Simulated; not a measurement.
Reactions of `C#C[SiH2]CCl`.

Gas-phase electronic energies from the program, PBE0-D4/def2-TZVP geometries. CCSD(T)/CBS adds triple-zeta CCSD(T) − MP2 to the extrapolated MP2 energy (def2 sets, frozen cores). This one scheme is used for every species. Double bonds are as drawn, so ΔE can hold a change between cis and trans. Functionals use def2-TZVPP. def2 core potentials past Kr. For Ge, Sn, Te outer-core shells are correlated without core-valence functions, which leaves a few kJ/mol of doubt a bond. Scalar relativity is left out up to krypton. One conformer a species, not always the lowest. Close contacts that the SMILES don't draw, and that count in the energies: Cl···B 2.22 Å in `B[SiH2]CCl`.

```
                                                                       reaction  PBE0-D4 (eV)  CCSD(T)/CBS(def2) (eV)
`C#C[SiH2]CCl` + `[SiH3][AlH][SnH3]` → `C#C[SiH2][AlH][SiH3]` + `Cl[CH2][SnH3]`          0.33                    0.47
          `C#C[SiH2]CCl` + `C[Te][SiH](N)F` → `C#C[SiH2][Te]C` + `N[SiH](F)CCl`         -0.13                   -0.13
                              `C#C[SiH2]CCl` + `C#CC` → `C#CCCCl` + `C#C[SiH3]`          0.30                    0.29
            `C#C[SiH2]CCl` + `N[Si](F)(F)Cl` → `N[SiH2]CCl` + `C#C[Si](F)(F)Cl`          0.23                    0.21
                        `C#C[SiH2]CCl` + `C/C=C/O` → `C#C[SiH2]O` + `C/C=C/CCl`         -1.32                   -1.47
                   `C#C[SiH2]CCl` + `C[NH][GeH3]` → `ClC[SiH2][GeH3]` + `C#CNC`          0.38                    0.69
                 `C#C[SiH2]CCl` + `[SiH3][TeH]` → `[SiH3][Te]CCl` + `C#C[SiH3]`          0.44                    0.38
                                    `C#C[SiH2]CCl` + BH₃ → `B[SiH2]CCl` + `C#C`          0.40                    0.56
                `C#C[SiH2]CCl` + `N=C(S)[TeH]` → `ClC[SiH2][TeH]` + `C#CC(=N)S`         -0.54                   -0.40
            `C#C[SiH2]CCl` + `N[SiH2]C(=O)O` → `C#C[SiH2]C(=O)O` + `N[SiH2]CCl`          0.02                    0.02
```

Largest T1 diagnostic: 0.016, for `C#C[SiH2]C(=O)O`.

Wall times of runs on species here (4 to 12 atoms): PBE0-D4/def2-TZVPP single point (29 runs), 0.4 to 8.5 s each on 2 to 4 threads; PBE0-D4/def2-TZVP relaxation (29 runs), 2 s to 3.1 min each on 2 to 4 threads, plus one NVIDIA H100 GPU for one of the runs; CCSD(T)/def2-TZVPP single point (29 runs), 0.85 s to 6.1 min each on 2 to 4 threads, plus one NVIDIA H100 GPU for 2 of the runs; PBE0-D4/def2-TZVP vibrational analysis (20 runs), 3.5 s to 2.9 min each on 2 to 4 threads. They ran on various AMD EPYC, Arm Neoverse and Intel Xeon processors (where recorded). Some hosts and some GPUs were shared, so the times are rough. The program was a development build.
